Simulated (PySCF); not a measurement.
C4H4AlF3O4S.
SMILES: `FC(F)(F)S(C1=C[O][AlH2-][O+]=C1)(=O)=O`

Torsions of this conformer, `[O:1]=[S:2](=[O:3])([C:4]1=[CH:5][O:6][AlH2-:7][O+:8]=[CH:9]1)[C:10]([F:11])([F:12])[F:13]`: O1–S2–C4–C5 -156°, O1–S2–C10–F11 -174°.

The closed-shell ground state was solved at several levels (PySCF, density fitting, gas phase, non-relativistic). Isolated species at its PBE0-D3(BJ)/def2-SVP geometry (one conformer only).

```json
{"level": "CAM-B3LYP/def2-SVPD", "basis functions": "324", "total energy (Eh)": "-1394.9247", "HOMO (eV)": "-9.61", "LUMO (eV)": "-2.28", "gap (eV)": "7.33", "dipole (D)": "1.41"}
{"level": "PBE0/pcSseg-1", "basis functions": "255", "total energy (Eh)": "-1394.7489", "HOMO (eV)": "-8.26", "LUMO (eV)": "-3.28", "gap (eV)": "4.98", "dipole (D)": "1.38"}
```

(1) What might KT2/pcSseg-2 (538 basis functions) give for the same quantities?

(2) Over all these levels, which gives the widest orbital gap and which the narrowest?

(3) How far do the dipole and the HOMO energy spread over the levels?

## Answers

(1) Total energy -1412.5221 Eh, HOMO -7.08 eV, LUMO -4.18 eV, gap 2.90 eV, dipole 1.42 D.

(2) CAM-B3LYP/def2-SVPD (range-separated hybrid) has the widest, 7.33 eV, and KT2/pcSseg-2 (GGA) the narrowest, 2.90 eV. Functional and basis both differ between the two, so the spread mixes both effects.

(3) The dipole runs from 1.38 to 1.42 D (mean 1.40 D) and the HOMO from -9.61 to -7.08 eV.

Wall time of the runs with 17 atoms in the input: PBE0/pcSseg-1 NMR shielding, 88 s; TDDFT CAM-B3LYP/def2-SVPD, 3.9 min; KT2/pcSseg-2 NMR shielding, 4.4 min. They ran on one thread of Arm Neoverse V2. This isn't a like-for-like benchmark. The hosts were shared, so the times are rough.
